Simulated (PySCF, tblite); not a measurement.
Isomers of C7H13P. Computed values, GFN2-xTB/tblite, gas phase, harmonic and unscaled. Against measured fundamentals such values can be off by several per cent, at times by over 20. Modes of hydrogen on phosphorus can be 10 to 20 % off. One conformer each.

Electronic energies: PBE0/pcSseg-1 single points on the GFN2-xTB geometries (PySCF, gas phase).

| SMILES | electronic energy, lowest = 0 (kJ/mol) |
| --- | --- |
| CCC1=C(C)CCP1 | 2.7 |
| C=CCP(C)C(=C)C | 107.0 |
| CCC1=C(C)CPC1 | 0.0 |
| CC1=CP1CC(C)C | 140.8 |
| CC#CPCC(C)C | 144.7 |
| C=C[P@@](=C)(C)/C=C\C | 261.3 |
| C/C=P\C1CCCC1 | 49.9 |
| CC(C)P1C=CCC1 | 14.7 |

Q: How do GFN2-xTB zero-point energies change the relative energies?

A: 
```tsv
SMILES	ZPE (kJ/mol)	of it from modes above 1550 cm⁻¹	electronic (kJ/mol)	with ZPE, lowest = 0 (kJ/mol)	lowest mode (cm⁻¹)	rings
CCC1=C(C)CPC1	469.5	238.1	0.0	0.0	52	1
CCC1=C(C)CCP1	470.1	237.7	2.7	3.3	40	1
CC(C)P1C=CCC1	473.5	243.0	14.7	18.7	58	1
C/C=P\C1CCCC1	479.8	232.2	49.9	60.1	40	1
C=CCP(C)C(=C)C	461.6	256.1	107.0	99.1	39	0
CC1=CP1CC(C)C	467.7	244.5	140.8	139.0	43	1
CC#CPCC(C)C	462.7	241.9	144.7	137.8	34	0
C=C[P@@](=C)(C)/C=C\C	450.5	254.0	261.3	242.2	62	0
```

The zero-point energies span 29.3 kJ/mol, from `C=C[P@@](=C)(C)/C=C\C` to `C/C=P\C1CCCC1`. The lowest isomer stays, but the order above it changes.

Q: And how do the electronic energies of GFN2-xTB itself compare?

A: `CCC1=C(C)CPC1` 0.0; `CCC1=C(C)CCP1` 5.1; `CC(C)P1C=CCC1` 39.0; `C/C=P\C1CCCC1` 49.4; `C=CCP(C)C(=C)C` 163.0; `CC1=CP1CC(C)C` 176.3; `CC#CPCC(C)C` 142.4; `C=C[P@@](=C)(C)/C=C\C` 306.6 kJ/mol, lowest = 0. Against the energies above, taken from the same isomer `CCC1=C(C)CPC1`, the largest difference is 56.0 kJ/mol.

Q: What do entropy and thermal enthalpy add at 298.15 K and 1 bar (rigid rotor, harmonic oscillator, one conformer each)?

A: 
```json
{"SMILES": "CCC1=C(C)CPC1", "point group": "C1", "symmetry number": "1", "S (J/(mol K))": "403.5", "H − H(0) (kJ/mol)": "28.03", "ZPE + H − H(0) − TS (kJ/mol)": "377.3"}
{"SMILES": "CCC1=C(C)CCP1", "point group": "C1", "symmetry number": "1", "S (J/(mol K))": "407.1", "H − H(0) (kJ/mol)": "28.27", "ZPE + H − H(0) − TS (kJ/mol)": "377.0"}
{"SMILES": "CC(C)P1C=CCC1", "point group": "C1", "symmetry number": "1", "S (J/(mol K))": "399.4", "H − H(0) (kJ/mol)": "27.88", "ZPE + H − H(0) − TS (kJ/mol)": "382.3"}
{"SMILES": "C/C=P\\C1CCCC1", "point group": "C1", "symmetry number": "1", "S (J/(mol K))": "405.8", "H − H(0) (kJ/mol)": "27.12", "ZPE + H − H(0) − TS (kJ/mol)": "385.9"}
{"SMILES": "C=CCP(C)C(=C)C", "point group": "C1", "symmetry number": "1", "S (J/(mol K))": "437.8", "H − H(0) (kJ/mol)": "31.96", "ZPE + H − H(0) − TS (kJ/mol)": "363.0"}
{"SMILES": "CC1=CP1CC(C)C", "point group": "C1", "symmetry number": "1", "S (J/(mol K))": "428.2", "H − H(0) (kJ/mol)": "31.13", "ZPE + H − H(0) − TS (kJ/mol)": "371.2"}
{"SMILES": "CC#CPCC(C)C", "point group": "C1", "symmetry number": "1", "S (J/(mol K))": "446.8", "H − H(0) (kJ/mol)": "32.53", "ZPE + H − H(0) − TS (kJ/mol)": "362.0"}
{"SMILES": "C=C[P@@](=C)(C)/C=C\\C", "point group": "C1", "symmetry number": "1", "S (J/(mol K))": "433.8", "H − H(0) (kJ/mol)": "33.08", "ZPE + H − H(0) − TS (kJ/mol)": "354.2"}
```

Wall time of the runs with 21 atoms in the input, where recorded: PBE0/pcSseg-1 NMR shielding in PySCF (8 runs), 29 s to 2.2 min each. They ran on one thread of various AMD EPYC and Arm Neoverse processors (where recorded). Some hosts were shared with other jobs.
